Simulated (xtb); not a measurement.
Input for xtb:
```
$ xtb mol.xyz --gfn 2 --alpb methanol --json

# file mol.xyz
6

C      0.00305246     0.00262455     0.66926011
C     -0.00305246    -0.00262455    -0.66926011
Cl     0.00298418     1.45814059     1.57060993
Cl     0.01139454    -1.44577756     1.58195950
Cl    -0.00298418    -1.45814059    -1.57060993
Cl    -0.01139454     1.44577756    -1.58195950
```

Q: What HOMO-LUMO gap does GFN2-xTB with ALPB(methanol) run with xtb give?

A: 3.73 eV

Q: Estimate the dipole moment that GFN2-xTB with ALPB(methanol) returns for this input.

A: 0.00 D

Q: Give the total energy at the level GFN2-xTB with ALPB(methanol).

A: -22.4599 Eh

Q: Predict the partial charges in atom order from GFN2-xTB with ALPB(methanol).

A: C1 0.14, C2 0.14, Cl3 -0.07, Cl4 -0.07, Cl5 -0.07, Cl6 -0.07
